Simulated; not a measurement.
AuCl4 (SMILES [Cl][Au-]([Cl])([Cl])[Cl]), charge -1, singlet, at a GFN2-xTB geometry (such geometries of metal compounds can be far from the true shape) (core potentials on Au) (a gas-phase anion).

Input for the program:
Input:
```yaml
crystal:
  periodic: [false, false, false]
  atoms:
    - {symbol: Au, position_ang: [-0.00000000, 0.00000000, -0.00000000]}
    - {symbol: Cl, position_ang: [2.10237282, -0.85465654, 0.00310144]}
    - {symbol: Cl, position_ang: [0.85465979, 2.10237254, -0.00228057]}
    - {symbol: Cl, position_ang: [-2.10237282, 0.85465654, -0.00310144]}
    - {symbol: Cl, position_ang: [-0.85465979, -2.10237254, 0.00228057]}
basis:
  gaussian:
    orbitals: def2-TZVP
hamiltonian:
  xc: b3lyp
total_charge: -1
```

**Question.** Estimate the total energy that B3LYP/def2-TZVP returns for this input.

**Answer.** -1976.8996 Eh

**Question.** Predict the number of basis functions from B3LYP/def2-TZVP.

**Answer.** 188
